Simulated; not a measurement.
Results of a calculation; reference values are marked as such.
Valence configurations of the polonium ion Po2+. Level of theory: Dirac Kohn-Sham, PBE, spin-unpolarised, spherical densities, finite nucleus; open shells are shared between the two j in proportion to 2j + 1; Fermi nuclear charge, rms radius 5.5628 fm (a radial shooting solver on a logarithmic mesh with Libxc functionals). Energies are relative to [Hg] 6p2; eigenvalues in eV.

[
 {"valence": "[Hg] 6p2", "E (eV)": "0.000", "e(4f5/2)": "-194.25", "e(4f7/2)": "-188.27", "e(5d3/2)": "-53.422", "e(5d5/2)": "-49.955", "e(6p1/2)": "-23.515"},
 {"valence": "[Xe] 4f14 5d9 6s2 6p3", "E (eV)": "31.626", "e(4f5/2)": "-201.07", "e(4f7/2)": "-195.08", "e(5d3/2)": "-58.435", "e(5d5/2)": "-54.827", "e(6p1/2)": "-25.368"},
 {"valence": "[Xe] 4f14 5d10 6p4", "E (eV)": "25.438", "e(4f5/2)": "-197.69", "e(4f7/2)": "-191.71", "e(5d3/2)": "-56.547", "e(5d5/2)": "-53.036", "e(6p1/2)": "-25.204"},
 {"valence": "[Xe] 4f14 5d9.5 6s0.5 6p4", "E (eV)": "34.975", "e(4f5/2)": "-200.21", "e(4f7/2)": "-194.23", "e(5d3/2)": "-58.244", "e(5d5/2)": "-54.674", "e(6p1/2)": "-25.692"},
 {"valence": "[Xe] 4f13 5d10 6s2 6p3", "E (eV)": "179.18", "e(4f5/2)": "-215.71", "e(4f7/2)": "-209.57", "e(5d3/2)": "-60.687", "e(5d5/2)": "-56.885", "e(6p1/2)": "-25.596"},
 {"valence": "[Xe] 4f14 5d9 6s1 6p4", "E (eV)": "45.004", "e(4f5/2)": "-202.75", "e(4f7/2)": "-196.77", "e(5d3/2)": "-59.948", "e(5d5/2)": "-56.318", "e(6p1/2)": "-26.177"},
 {"valence": "[Xe] 4f14 5d10 6s1 6p3", "E (eV)": "12.607", "e(4f5/2)": "-195.99", "e(4f7/2)": "-190.01", "e(5d3/2)": "-55.009", "e(5d5/2)": "-51.521", "e(6p1/2)": "-24.379"},
 {"valence": "[Xe] 4f13.5 5d10 6s2 6p2.5", "E (eV)": "87.148", "e(4f5/2)": "-204.90", "e(4f7/2)": "-198.84", "e(5d3/2)": "-57.033", "e(5d5/2)": "-53.399", "e(6p1/2)": "-24.562"},
 {"valence": "[Xe] 4f13.5 5d10 6s1.5 6p3", "E (eV)": "93.661", "e(4f5/2)": "-205.77", "e(4f7/2)": "-199.71", "e(5d3/2)": "-57.818", "e(5d5/2)": "-54.174", "e(6p1/2)": "-24.986"}
]

NIST lists [Hg] 6p2 as the ground configuration; this level of theory agrees among the configurations tried. The energies are those of spherical spin-averaged densities, not of single terms.

Timing: 9 timed runs behind this took 0.22 to 0.23 s of wall time each (median 0.23 s), on one thread (processor not recorded).
